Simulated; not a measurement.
`C[N](C)[In]([NH2])[OH]` + `CC#CO` → `[CH3][In]([NH2])[OH]` + `CN(C)C#CO`  (formal exchange of groups at the In–N bond)

Computed with an electronic-structure code on PBE0-D4/def2-TZVP structures; ΔE is electronic, products minus reactants. CBS: MP2 limit from def2 TZ/QZ plus the TZ coupled-cluster correction, frozen cores. DFT in def2-TZVPP. def2 core potentials past Kr. For In outer-core shells are correlated without core-valence functions, which leaves a few kJ/mol of doubt a bond. Each species was taken in one conformer, which may not be the lowest.

```json
{"species": "`C[N](C)[In]([NH2])[OH]`", "B2PLYP energy (Eh)": "-456.19337"}
{"species": "`CC#CO`", "B2PLYP energy (Eh)": "-191.78923"}
{"species": "`[CH3][In]([NH2])[OH]`", "B2PLYP energy (Eh)": "-361.58527"}
{"species": "`CN(C)C#CO`", "B2PLYP energy (Eh)": "-286.38581"}
```

(1) Work out ΔE.

Largest T1 diagnostic among the species: 0.015.

Answers

(1) ΔE = (-361.58527) + (-286.38581) − (-456.19337) − (-191.78923) = 0.01152 Eh = +0.31 eV. CCSD(T)/CBS gives +0.41 eV.

In def2-TZVPP, CCSD(T) changes the Hartree–Fock value by +0.03 eV (the triples alone add +0.01 eV) and MP2 changes it by +0.03 eV.

Wall times of runs on species here: PBE0-D4/def2-TZVP vibrational analysis (3 runs), 55 s to 2.5 min each. They ran on 2 to 4 threads of various AMD EPYC, Arm Neoverse and Intel Xeon processors, plus one NVIDIA H100 GPU for one of the runs. Shared hosts and GPUs; development build.
